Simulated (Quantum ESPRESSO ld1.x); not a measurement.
Results of a calculation; reference values are marked as such.
Mo6+, 36 electrons, occupied as [Kr].

Code: ld1.x of Quantum ESPRESSO 7.5. Model: scalar-relativistic Kohn-Sham, LDA (Slater exchange, Perdew-Zunger correlation), spin-polarised, spherical densities, point nucleus.

Energy parts (eV):
total: -109842.39
kinetic: 113237.57
electron-nucleus: -261749.01
Hartree: 41839.24
exchange-correlation: -3170.19

Orbitals (lengths in bohr, moments of r in powers of bohr; <r^-3> diverges for s and p1/2):
| orbital | occ. | eigenvalue (eV) | <r^-3> |
|---|---|---|---|
| 1s | 2 | -19881.3 | - |
| 2s | 2 | -2883.60 | - |
| 2p | 6 | -2588.95 | 2548 |
| 3s | 2 | -561.033 | - |
| 3p | 6 | -464.492 | 425.7 |
| 3d | 10 | -307.086 | 56.69 |
| 4s | 2 | -144.728 | - |
| 4p | 6 | -117.282 | 71.20 |

The highest occupied level is 4p at -117.28 eV. For comparison, the ionisation energy in NIST's Atomic Spectra Database is 125.64 eV (semi-empirical). In exact Kohn-Sham theory the highest level is minus the ionisation energy, but local and semilocal functionals leave it too shallow, through self-interaction and a potential that decays too fast; potentials with the right tail come closer. Summed over all electrons, <r^2> = 15.56 bohr^2, which gives a Langevin (diamagnetic) susceptibility term of -12.3 x 10^-6 cm^3/mol.

Timing: the run behind this needed 0.78 s of wall time on one thread (processor not recorded).
